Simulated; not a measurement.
Values are calculated unless marked as measured or tabulated.
All-electron atom: Pm in [Xe] 4f5 6s2 (the NIST ground configuration). Code: a radial shooting solver on a logarithmic mesh with Libxc functionals. Model: Dirac Kohn-Sham, exchange-only LDA, spin-unpolarised, spherical densities, finite nucleus; open shells fill j = l - 1/2 first; Fermi nuclear charge, rms radius 4.962 fm.

Spin-orbit splittings of the eigenvalues, e(l+1/2) - e(l-1/2), with zeta = 2 splitting/(2l+1) and mean radii in bohr:

shell  occ.  splitting (eV)  zeta (eV)  <r> j=l-1/2  <r> j=l+1/2
2p        6           559.5      373.0      0.08248      0.08899
3p        6           112.4      74.95       0.2500       0.2627
3d       10           24.39      9.756       0.2340       0.2380
4p        6           24.68      16.46       0.6084       0.6374
4d       10           4.383      1.753       0.6832       0.6936
4f        5          0.4639     0.1326        1.076        1.105
5p        6           3.295      2.197        1.634        1.733

The run behind this took 0.16 s of wall time on one thread (processor not recorded).
